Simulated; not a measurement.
The meitnerium ion Mt4+, 105 electrons, occupied as [Rn] 5f14 6d5.

Calculated with a radial shooting solver on a logarithmic mesh with Libxc functionals: scalar-relativistic Kohn-Sham, PBE, spin-polarised, spherical densities, finite nucleus; open shells are filled with parallel spins first (spin-orbit coupling, left out, can overturn this in heavy ions); Fermi nuclear charge, rms radius 6.02 fm (estimated from 0.836 A^(1/3) + 0.57 fm).

Energy parts (hartree):
total: -43585.8145
kinetic: 56373.8497
electron-nucleus: -114815.3205
Hartree: 15502.0747
exchange-correlation: -646.4183

Orbitals (lengths in bohr, moments of r in powers of bohr):
| orbital | occ. | eigenvalue (hartree) | <r^4> |
|---|---|---|---|
| 1s up | 1 | -6560.291 | 7.405e-08 |
| 1s down | 1 | -6560.291 | 7.405e-08 |
| 2s up | 1 | -1318.841 | 9.187e-06 |
| 2s down | 1 | -1318.835 | 9.187e-06 |
| 2p up | 3 | -1010.560 | 0.00001057 |
| 2p down | 3 | -1010.553 | 0.00001057 |
| 3s up | 1 | -351.7498 | 0.0003257 |
| 3s down | 1 | -351.7474 | 0.0003257 |
| 3p up | 3 | -269.1413 | 0.0004640 |
| 3p down | 3 | -269.1389 | 0.0004640 |
| 3d up | 5 | -215.9550 | 0.0003715 |
| 3d down | 5 | -215.9505 | 0.0003715 |
| 4s up | 1 | -99.86067 | 0.006118 |
| 4s down | 1 | -99.85532 | 0.006118 |
| 4p up | 3 | -73.09508 | 0.009641 |
| 4p down | 3 | -73.09038 | 0.009640 |
| 4d up | 5 | -52.83908 | 0.01174 |
| 4d down | 5 | -52.83340 | 0.01174 |
| 4f up | 7 | -33.59864 | 0.01092 |
| 4f down | 7 | -33.59320 | 0.01091 |
| 5s up | 1 | -26.21196 | 0.09094 |
| 5s down | 1 | -26.19885 | 0.09097 |
| 5p up | 3 | -17.38777 | 0.1632 |
| 5p down | 3 | -17.37656 | 0.1632 |
| 5d up | 5 | -10.12269 | 0.2887 |
| 5d down | 5 | -10.11181 | 0.2872 |
| 5f up | 7 | -3.46493 | 0.8582 |
| 5f down | 7 | -3.43967 | 0.8176 |
| 6s up | 1 | -5.75189 | 1.743 |
| 6s down | 1 | -5.69586 | 1.688 |
| 6p up | 3 | -3.49589 | 4.331 |
| 6p down | 3 | -3.38937 | 4.183 |
| 6d up | 5 | -1.75448 | 15.97 |
| 6d down | 0 | -1.61416 | 16.58 |

The highest occupied level is 6d up at -47.742 eV. The density falls to 0.001 e/bohr^3 at r = 3.39 bohr. The spin density at the nucleus is -216.8 e/bohr^3 (1s -1.1, 2s -14.1, 3s 5.1, 4s 8.8, 5s 1.1, 6s -216.6). For comparison, the ionisation energy in NIST's Atomic Spectra Database is 50 eV (theoretical). In exact Kohn-Sham theory the highest level is minus the ionisation energy, but local and semilocal functionals leave it too shallow, through self-interaction and a potential that decays too fast; potentials with the right tail come closer. Summed over all electrons, <r^2> = 48.41 bohr^2, which gives a Langevin (diamagnetic) susceptibility term of -38.3 x 10^-6 cm^3/mol. The electron density at the nucleus is 3.075e+07 e/bohr^3 (large components only).

Run time: the run behind this needed 0.37 s (wall time) on one thread (processor not recorded).
